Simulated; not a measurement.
All-electron atom: Cu3+ in [Ar] 3d8.

All-electron calculation, non-relativistic Kohn-Sham, LDA (Slater exchange, Perdew-Wang correlation), spin-polarised, spherical densities, point nucleus; open shells are filled with parallel spins first. Program: a radial shooting solver on a logarithmic mesh with Libxc functionals.

Energy parts (eV):
total: -44497.546
kinetic: 44451.331
electron-nucleus: -105404.313
Hartree: 18170.406
exchange-correlation: -1714.970

Orbitals (lengths in bohr, moments of r in powers of bohr; <r^-3> diverges for s and p1/2):
1s up: occ. 1; eigenvalue (eV) -8775.890; <r> 0.05298; <1/r> 28.47
1s down: occ. 1; eigenvalue (eV) -8775.871; <r> 0.05298; <1/r> 28.47
2s up: occ. 1; eigenvalue (eV) -1085.983; <r> 0.2392; <1/r> 6.178
2s down: occ. 1; eigenvalue (eV) -1084.578; <r> 0.2391; <1/r> 6.182
2p up: occ. 3; eigenvalue (eV) -958.9333; <r> 0.2081; <r^-3> 672.2; <1/r> 6.148
2p down: occ. 3; eigenvalue (eV) -957.8685; <r> 0.2079; <r^-3> 673.2; <1/r> 6.152
3s up: occ. 1; eigenvalue (eV) -157.5485; <r> 0.7159; <1/r> 1.979
3s down: occ. 1; eigenvalue (eV) -155.1666; <r> 0.7175; <1/r> 1.974
3p up: occ. 3; eigenvalue (eV) -117.8391; <r> 0.7402; <r^-3> 88.15; <1/r> 1.859
3p down: occ. 3; eigenvalue (eV) -115.5024; <r> 0.7429; <r^-3> 87.40; <1/r> 1.852
3d up: occ. 5; eigenvalue (eV) -50.5722; <r> 0.8465; <r^-3> 9.242; <1/r> 1.542
3d down: occ. 3; eigenvalue (eV) -48.3548; <r> 0.8595; <r^-3> 9.062; <1/r> 1.526

The highest occupied level is 3d down at -48.355 eV. Summed over all electrons, <r^2> = 12.91 bohr^2, which gives a Langevin (diamagnetic) susceptibility term of -10.2 x 10^-6 cm^3/mol. The electron density at the nucleus is 1.657e+04 e/bohr^3. For comparison, the ionisation energy in NIST's Atomic Spectra Database is 57.38 eV (semi-empirical). In exact Kohn-Sham theory the highest level is minus the ionisation energy, but local and semilocal functionals leave it too shallow, through self-interaction and a potential that decays too fast; potentials with the right tail come closer. The spin density at the nucleus is -0.464 e/bohr^3 (1s -0.055, 2s -1.069, 3s 0.660), a Fermi contact field of -24.3 T. The density falls to 0.001 e/bohr^3 at r = 2.63 bohr. Spin moment in Bohr magnetons: 2.

Run on one thread of a shared host, so times are rough (Arm Neoverse V2): 0.12 s of CPU time, 0.12 s wall, 16 iterations on 2476 mesh points.
